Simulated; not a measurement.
Tl III, configuration [Xe] 4f14 5d9 6s1 6d1 (not the ground configuration).

All-electron calculation, scalar-relativistic Kohn-Sham, PBE, spin-unpolarised, spherical densities, finite nucleus; Fermi nuclear charge, rms radius 5.4759 fm. Program: a radial shooting solver on a logarithmic mesh with Libxc functionals.

Energy parts (hartree):
total: -20238.7071
kinetic: 22780.9386
electron-nucleus: -50384.7839
Hartree: 7742.4522
exchange-correlation: -377.3140

Orbitals (lengths in bohr, moments of r in powers of bohr; r(max) is where P^2 peaks):
orbital  occ.  eigenvalue (hartree)      <r>   r(max)   <1/r>
1s          2             -3146.029  0.01632  0.01004   99.38
2s          2             -561.0107  0.06876  0.05815   23.33
2p          6             -482.8447  0.06235  0.04833   20.59
3s          2             -134.6669   0.1776   0.1639   8.650
3p          6             -112.1559   0.1793   0.1638   7.850
3d         10             -88.78385   0.1624   0.1334   7.374
4s          2             -30.82341   0.3917   0.3689   3.719
4p          6             -23.44067   0.4176   0.3890   3.349
4d         10             -14.77197   0.4397   0.3954   3.008
5s          2              -5.78719   0.8754   0.8075   1.553
4f         14              -5.17939   0.4674   0.3580   2.606
5p          6              -3.76367    1.002   0.9032   1.329
5d          9              -1.49049    1.320    1.102  0.9889
6s          1              -1.10329    2.172    1.934  0.5895
6p          0              -0.71804    2.735    2.392  0.4616
7s          0              -0.39629    4.830    4.568  0.2635
6d          1              -0.35781    4.263    3.793  0.2922

The highest occupied level is 6d at -9.737 eV. The configuration is held as typed, so some empty levels lie below it. The density falls to 0.001 e/bohr^3 at r = 4.61 bohr. Summed over all electrons, <r^2> = 60.39 bohr^2, which gives a Langevin (diamagnetic) susceptibility term of -47.8 x 10^-6 cm^3/mol. The electron density at the nucleus is 2.72e+06 e/bohr^3 (large components only).

The calculation behind this took 0.17 s of wall time on one thread of Arm Neoverse V2. The host was shared with other jobs.
